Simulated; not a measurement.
Series: cubic cages (RSiO1.5)8. All species are isolated molecules in the gas phase. Each species was relaxed from one start; no search for lower structures was made at this level. Multiplicities of some members were assumed. All members: neutral, multiplicity 1. Level: PBE0-D3(BJ)/def2-SVP // PBE-D3(BJ)/def2-SVP.  The removal energy is E(N − 1 electrons) − E(N electrons) at the parent's geometry; ε(HOMO) is measured against the vacuum level.

```tsv
species	−ε(HOMO) (eV)	vertical ionisation energy (Delta-SCF) (eV)
(NH2SiO1.5)8 cube	7.17	8.34
(C2H5SiO1.5)8 cube	8.27	9.32
(OCH3SiO1.5)8 cube	8.34	withheld
(SiH3SiO1.5)8 cube	8.37	9.37
(HSiO1.5)8 cube	8.94	10.36
(OHSiO1.5)8 cube	9.05	10.34
(ClSiO1.5)8 cube	9.64	10.79
(CF3SiO1.5)8 cube	10.46	11.56
```

### Question
Fit vertical ionisation energy (Delta-SCF) = a + b·x to the 7 complete rows by least squares, with x = −ε(HOMO) in eV. Give a, b and the rms residual, and predict the withheld value.

### Answer
Means of the 7 rows: x̄ = 8.8429, ȳ = 10.011 eV. Σ(x − x̄)² = 6.6531 and Σ(x − x̄)(y − ȳ) = 6.7223, so b = 1.010 and a = ȳ − b·x̄ = 1.080 eV. The rms residual is 0.134 eV. At x = 8.34 the line gives 9.50 eV. The run for (OCH3SiO1.5)8 cube gave 9.46 eV, so the line is off by 0.04 eV, within twice the rms residual.

Codes: unnamed code.
